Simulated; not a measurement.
Someone proposes this structure and relaxes it. ClH5O2Si2 (intended: SMILES O[SiH2]O[SiH2]Cl), force-field geometry of the drawing.

```xyz
10

O     -1.7163     1.2317    -0.0989
Si    -1.2367    -0.3523     0.3609
O     -0.0988    -0.9755    -0.7714
Si     1.3870    -0.1627    -0.4644
Cl     2.8441    -0.8758    -1.7872
H     -1.1372     1.8346     0.4319
H     -0.6845    -0.3423     1.7270
H     -2.4221    -1.2218     0.3635
H      1.8352    -0.4213     0.9136
H      1.2293     1.2854    -0.6748
```
Charge 0, spin multiplicity 1.

Method: PBE0/def2-TZVP, restricted as run.

After 32 energy evaluations the energy has fallen by 16.6 kcal/mol and the intended bonds are there. The end point (C1): minimum.

Final geometry:
```xyz
10

O     -1.9676     1.0636    -0.1910
Si    -1.2737    -0.2516     0.4929
O      0.3615    -0.1575     0.4903
Si     1.7464    -0.1090    -0.3498
Cl     1.6148    -1.2717    -2.0352
H     -1.9715     1.8867     0.2987
H     -1.6631    -0.3751     1.9173
H     -1.7073    -1.4016    -0.3243
H      2.8296    -0.6576     0.4906
H      2.0310     1.2737    -0.7891
```

Another start of this set ends 0.32 kcal/mol lower at this level (same bonds; that end against this one: another conformation, O–Si–O–Si torsions 37° against 65°; C1). Bonds are judged by distance (1.2 times the sum of covalent radii, 1.32 for bridging hydrogen, 1.5 where pieces are held stiffly; atoms across a flat four-ring of two O, N, S or halogen bridges, and doubly bridged s-block atoms, are not joined).
